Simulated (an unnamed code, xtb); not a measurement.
**C5H2BrF3: 6 structures ranked**

6 gas-phase structures of C5H2BrF3, from a drawn sample of its isomers (lower ones may exist). Each was relaxed with GFN2-xTB:

A. `F/C(Br)=C/C#CC(F)F`, a singlet
B. `C#C/C(Br)=C\C(F)(F)F`, a singlet
C. `C#C/C(=C/Br)C(F)(F)F`, a singlet
D. `FC(F)(F)C#C/C=C\Br`, a singlet
E. `FCC#C/C(F)=C(\F)Br`, a singlet
F. `C#C/C(F)=C\C(F)(F)Br`, a singlet

Task: Make a reasoned guess at their ranking by r2SCAN-D4/def2-SVP single-point energy.

Result: Calculated order at r2SCAN-D4/def2-SVP: D (0.000), B (0.063), C (0.125), A (0.602), F (0.622), E (1.104) eV. Less than 1 kcal/mol parts A and F, so the order within that pair means little.

Energies above the lowest of each column, in eV; the last columns are at B3LYP/def2-SVP geometries and were run for some of them only (a dash: not run or not comparable):

```csv
structure,GFN2-xTB,HF/STO-3G,r2SCAN-D4/def2-SVP,B3LYP/def2-SVP,CCSD(T)/def2-SVP + ΔMP2/def2-TZVPP
D,0.000,0.000,0.000,0.000,0.000
B,0.034,0.117,0.063,0.103,0.010
C,0.129,0.120,0.125,0.169,0.080
A,0.154,0.226,0.602,0.558,–
F,0.329,0.456,0.622,0.631,–
E,0.405,0.415,1.104,–,–
```

Every level run on D puts it lowest or level with the lowest. Flexible structures stand in one conformer each, not always the lowest. B keeps a small imaginary mode. C keeps a small imaginary mode. Frequencies (GFN2-xTB) were run for B, C, D alone. ΔMP2 is the change of the MP2 energy from the smaller to the larger basis.

Over these structures GFN2-xTB departs from r2SCAN-D4/def2-SVP by 0.236 eV on average once a common shift is removed. The r2SCAN-D4/def2-SVP energy: about 2.1 s on a shared host (unnamed code).

Hardware used for the timed runs behind this: 4 threads of Arm Neoverse V1. The machines were shared with other jobs. The unnamed code was a development build.
